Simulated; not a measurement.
Problem. The curium ion Cm+, [Rn] 5f7 7s2. Calculated with a radial shooting solver on a logarithmic mesh with Libxc functionals: non-relativistic Kohn-Sham, PBE, spin-polarised, spherical densities, point nucleus. Every spin shell is full or empty, so the densities are truly spherical. Functionals are evaluated on that one density, not self-consistently. Rank these orbital-free kinetic functionals by their error against the exact value of the orbitals, and give that value: Thomas-Fermi, von Weizsacker, TF + vW/9, LC94, APBEK, revAPBEK, Perdew 92, Pearson, PG1, DePristo-Kress.

Solution. Exact: 28391.5 hartree. From best to worst, with 100 (|E| - |E exact|)/|E exact| (equal figures are ties): LC94 +0.04, APBEK +0.06, revAPBEK +0.19, DePristo-Kress -0.19, Perdew 92 -0.63, TF + vW/9 -0.64, Pearson -0.77, Thomas-Fermi -4.34, PG1 +11.57, von Weizsacker -66.71.

Cost: the calculation behind this took 0.49 s on one thread (processor not recorded).
